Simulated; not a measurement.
Results of a calculation; reference values are marked as such.
Es3+, configuration [Rn] 5f9 7p1 (not the ground configuration). Code: a radial shooting solver on a logarithmic mesh with Libxc functionals. Model: scalar-relativistic Kohn-Sham, PBE, spin-polarised, spherical densities, finite nucleus; open shells are filled with parallel spins first (spin-orbit coupling, left out, can overturn this in heavy ions); Fermi nuclear charge, rms radius 5.85 fm (estimated from 0.836 A^(1/3) + 0.57 fm).

Local quantities along the radius. ELF = 1/(1 + alpha^2) is the electron localisation function; alpha = (tau - tau_W)/tau_unif compares the Pauli kinetic energy density with that of the uniform gas (summed over spins); r v_xc is r times the local exchange-correlation potential of spin up (hartree bohr). tau is taken from the large components.

| r (bohr) | ELF | alpha | r v_xc |
|---|---|---|---|
| 0.001119 | 1.000 | 0.02127 | -0.1929 |
| 0.001541 | 0.999 | 0.02655 | -0.2254 |
| 0.002106 | 0.999 | 0.03484 | -0.2652 |
| 0.0029 | 0.998 | 0.04962 | -0.3134 |
| 0.003993 | 0.994 | 0.07791 | -0.3666 |
| 0.005455 | 0.982 | 0.1361 | -0.4187 |
| 0.007512 | 0.929 | 0.2765 | -0.4654 |
| 0.01035 | 0.722 | 0.6201 | -0.4990 |
| 0.01413 | 0.407 | 1.206 | -0.5214 |
| 0.01946 | 0.361 | 1.331 | -0.5750 |
| 0.0268 | 0.609 | 0.8021 | -0.7242 |
| 0.03662 | 0.748 | 0.5808 | -0.8560 |
| 0.05043 | 0.569 | 0.8710 | -0.8966 |
| 0.06945 | 0.352 | 1.358 | -0.9159 |
| 0.09487 | 0.614 | 0.7929 | -1.144 |
| 0.1307 | 0.644 | 0.7430 | -1.243 |
| 0.1799 | 0.317 | 1.467 | -1.161 |
| 0.2458 | 0.637 | 0.7547 | -1.454 |
| 0.3385 | 0.628 | 0.7689 | -1.463 |
| 0.4625 | 0.298 | 1.534 | -1.219 |
| 0.6369 | 0.629 | 0.7686 | -1.452 |
| 0.877 | 0.501 | 0.9971 | -1.420 |
| 1.198 | 0.481 | 1.038 | -1.331 |
| 1.65 | 0.552 | 0.9011 | -1.155 |
| 2.272 | 0.156 | 2.328 | -0.7991 |
| 3.104 | 0.090 | 3.173 | -0.6367 |
| 4.275 | 0.392 | 1.245 | -0.5716 |
| 5.887 | 0.103 | 2.952 | -0.4706 |
| 8.043 | 0.002 | 22.99 | -0.2152 |

On this mesh the ELF has minima near r = 0.017, 0.069, 0.18, 0.46, 1.0, 2.7 bohr, which separate the shells, and maxima near 0.037 (0.75), 0.11 (0.70), 0.29 (0.71), 0.64 (0.63), 1.4 (0.55), 4.3 (0.39).

The calculation behind this took 0.37 s of wall time on one thread of AMD EPYC 7R43. The host was shared, so the time is rough.
